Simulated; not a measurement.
Ge4+, 28 electrons, occupied as [Ar] 3d10.

Calculated with a radial shooting solver on a logarithmic mesh with Libxc functionals: non-relativistic Kohn-Sham, LB94 model potential, spin-unpolarised, spherical densities, point nucleus.

Energy parts (eV):
kinetic: 56587.654
electron-nucleus: -133859.559
Hartree: 22979.038
(The LB94 potential has no energy functional, so no total or exchange-correlation energy is given.)

Orbitals (lengths in bohr, moments of r in powers of bohr; <r^-3> diverges for s and p1/2; r(90%) holds 90 % of the orbital's charge):
orbital  occ.  eigenvalue (eV)   <1/r>  r(90%)     <r^2>   <r^-3>
1s          2        -10942.66   31.54  0.0850  0.003054        -
2s          2        -1414.751   6.928   0.329   0.05348        -
2p          6        -1269.385   6.919   0.300   0.04159    951.3
3s          2        -223.1774   2.220   0.953    0.4674        -
3p          6        -174.9958   2.107    1.00    0.5000    126.4
3d         10         -91.0320   1.820    1.20    0.6366    14.89
4s          0         -62.1145  0.7745    2.48     3.324        -
4p          0         -50.6052  0.6950    2.78     4.108    16.83
4d          0         -33.4368  0.5497    3.62     6.864    1.838
4f          0         -21.5334  0.3419    4.93     12.62  0.06717

The highest occupied level is 3d at -91.032 eV. Summed over all electrons, <r^2> = 10.66 bohr^2, which gives a Langevin (diamagnetic) susceptibility term of -8.45 x 10^-6 cm^3/mol.

Time and hardware: the run behind this took 3.1 s (wall time) on one thread (processor not recorded).
